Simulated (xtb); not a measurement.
HNP, doublet, geometry from GFN2-xTB of the parent state (a state made from the parent by changing its charge; the spin is typed, not shown lowest); GFN2-xTB run with xtb 6.7.1.

xtb was given this input:
```
$ xtb mol.xyz --gfn 2 --chrg 0 --uhf 1 --json

# file mol.xyz
3

N     -0.00000000    -0.00000000    -1.07058933
P      0.00000000     0.00000000     0.38043653
H      0.00000000     0.00000000     1.78757733
```

Output, abridged:

```
   ID    Z sym.   atoms
    1    7 N      1
    2   15 P      2
    3    1 H      3

           -------------------------------------------------
          |                Calculation Setup                |
           -------------------------------------------------

           -------------------------------------------------
          |                 G F N 2 - x T B                 |
           -------------------------------------------------

          ...................................................
          :                      SETUP                      :
          :.................................................:
          :  # basis functions                  15          :
          :  # atomic orbitals                  14          :
          :  # shells                            6          :
          :  # electrons                        11          :
          :  max. iterations                   250          :
          :  Hamiltonian                  GFN2-xTB          :
          :  restarted?                      false          :
          :  GBSA solvation                  false          :
          :  PC potential                    false          :
          :  electronic temp.          300.0000000     K    :
          :  accuracy                    1.0000000          :
          :  -> integral cutoff          0.2500000E+02      :
          :  -> integral neglect         0.1000000E-07      :
          :  -> SCF convergence          0.1000000E-05 Eh   :
          :  -> wf. convergence          0.1000000E-03 e    :
          :  Broyden damping             0.4000000          :
          :  net charge                          0          :
          :  unpaired electrons                  1          :
          ...................................................

 iter      E             dE          RMSdq      gap      omega  full diag
   1     -5.8578022 -0.585780E+01  0.199E+01    0.00       0.0  T
   2     -5.8637805 -0.597836E-02  0.117E+01    0.00       1.0  T
   3     -5.8361214  0.276591E-01  0.688E+00    0.00       1.0  T
   4     -5.8711199 -0.349985E-01  0.132E+00    0.00       1.0  T
   5     -5.8714955 -0.375632E-03  0.390E-01    0.00       1.0  T
   6     -5.8714724  0.231318E-04  0.267E-01    0.00       1.0  T
   7     -5.8715061 -0.336804E-04  0.770E-02    0.00       1.0  T
   8     -5.8715110 -0.495021E-05  0.274E-02    0.00       2.1  T
   9     -5.8715115 -0.446679E-06  0.955E-03    0.00       6.0  T
[...]
         :: total energy              -5.794006631889 Eh    ::
[...]
         9                         -0.0282602              -0.7690
        10                         -0.0282602              -0.7690
        11                          0.1122571               3.0547
        12                          0.1122571               3.0547
        13                          0.4669955              12.7076
        14                          1.5058356              40.9759
      -------------------------------------------------------------
                  HL-Gap            0.0000000 Eh            0.0000 eV
             Fermi-level           -0.3270976 Eh           -8.9008 eV

     #   Z          covCN         q      C6AA      α(0)
     1   7 N        0.861     0.036    20.840     6.627
     2  15 P        1.837    -0.392   200.487    26.748
     3   1 H        0.976     0.356     0.564     1.173

 Mol. C6AA /au·bohr⁶  :        374.598509
 Mol. C8AA /au·bohr⁸  :      16594.652951
 Mol. α(0) /au        :         34.548122

Wiberg/Mayer (AO) data.
largest (>0.10) Wiberg bond orders for each atom

 ---------------------------------------------------------------------------
     #   Z sym  total        # sym  WBO       # sym  WBO       # sym  WBO
 ---------------------------------------------------------------------------
     1   7 N    2.873 --     2 P    2.710     3 H    0.163
     2  15 P    3.420 --     1 N    2.710     3 H    0.710
     3   1 H    0.874 --     2 P    0.710     1 N    0.163
 ---------------------------------------------------------------------------

Topologies differ in total number of bonds
Writing topology from bond orders to xtbtopo.mol

molecular dipole:
                 x           y           z       tot (Debye)
 q only:        0.000       0.000       0.846
   full:       -0.000      -0.000       1.326       3.369
molecular quadrupole (traceless):
                xx          xy          yy          xz          yz          zz
 q only:       -2.002       0.000      -2.002       0.000       0.000       4.003
  q+dip:       -2.566       0.000      -2.566      -0.000      -0.000       5.132
   full:       -0.757       0.000      -0.757      -0.000      -0.000       1.515

           -------------------------------------------------
          | TOTAL ENERGY               -5.794006631889 Eh   |
          | GRADIENT NORM               0.122056553631 Eh/α |
          | HOMO-LUMO GAP               0.000000000000 eV   |
           -------------------------------------------------

normal termination of xtb
```
